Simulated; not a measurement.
Species: Rg I. Configuration: [Rn] 5f12 6d10 7s1 7p2 (a chosen configuration; the ground configuration is not known). All-electron calculation, Dirac Kohn-Sham, PBEsol, spin-unpolarised, spherical densities, finite nucleus; open shells fill j = l - 1/2 first; Fermi nuclear charge, rms radius 6.05 fm (estimated from 0.836 A^(1/3) + 0.57 fm). Program: a radial shooting solver on a logarithmic mesh with Libxc functionals.

Radial electron density D(r) = 4 pi r^2 rho(r):

```
   r/bohr * D(r) (the largest magnitude, 228, reaches the edge; | marks zero)
0.0008759 |              *
 0.001216 |                   *
 0.001702 |                          *
 0.002362 |                                  *
 0.003305 |                                         *
 0.004588 |                                              *
 0.006421 |                                               *
 0.008913 |                                            *
  0.01247 |                                        *
  0.01731 |                                         *
  0.02423 |                                                  *
  0.03363 |                                                     *
  0.04669 |                                              *
  0.06534 |                                              *
   0.0907 |                                                      *
   0.1269 |                                          *
   0.1762 |                                      *
   0.2465 |                                       *
   0.3422 |                    *
   0.4789 |                *
   0.6648 |            *
   0.9303 |      *
    1.291 |   *
    1.807 | *
    2.509 |*
    3.483 *
    4.873 *
    6.765 *
    9.467 *
```

D(r) has 5 maxima, at r = 0.00574, 0.0313, 0.0900, 0.213, 0.479 bohr, and minima at 0.0136, 0.0548, 0.156, 0.425 bohr, inside which lie 2.24, 10.54, 30.37, 63.82 electrons.

Time and hardware: the run behind this took 0.29 s of wall time on one thread (processor not recorded).
